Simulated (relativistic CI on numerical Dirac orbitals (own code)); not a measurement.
Calculated at this level of theory: Dirac-Coulomb-Breit CI, KLI orbitals optimised for each configuration, QED by a radiative potential, unscaled Slater integrals (own radial code, finite nucleus).

The strongest absorption lines from the ground level of an ion, among the configurations computed and to levels below about 10700 eV (vacuum wavelength in nm, gf): 0.16071 (3.6), 0.20698 (0.88), 0.20711 (0.78), 0.20740 (0.61), 0.29970 (2.2), 0.30019 (0.55), 1.0636 (1.2), 1.0702 (0.77).

(1) Which ion is it?
A. Lv⁹⁷⁺
B. Hs⁸⁹⁺
C. Fm⁸¹⁺
D. Lv⁹⁵⁺

## Answers

(1) A. Lv⁹⁷⁺ has 19 electrons and the ground level 3s2 3p6 3d 2D_3/2; the strongest line goes to 3s2 3p6 4f 2F°_5/2. The pattern of lines fixes the number of electrons, and along that sequence the line energies rise steadily with the charge (about as its square where n changes within one kind of shell, about linearly where n is kept but much faster in heavy ions where fine structure, which grows about as Z⁴, sets the gap, and irregularly where shells cross), which fixes Z. Configurations outside the model, such as inner-shell arrays, can give stronger lines. At this charge energies of transitions that change n are usually good to better than 1 %, and those within a shell (Δn = 0) to a few per cent.

LS names give the leading component of a level, which can be under half, so a name can repeat, a term be missing and a line seem to break the LS rules.

Run time: the calculation behind this took 0.97 s on one thread of Arm Neoverse N1. The host was shared, so the time is rough.
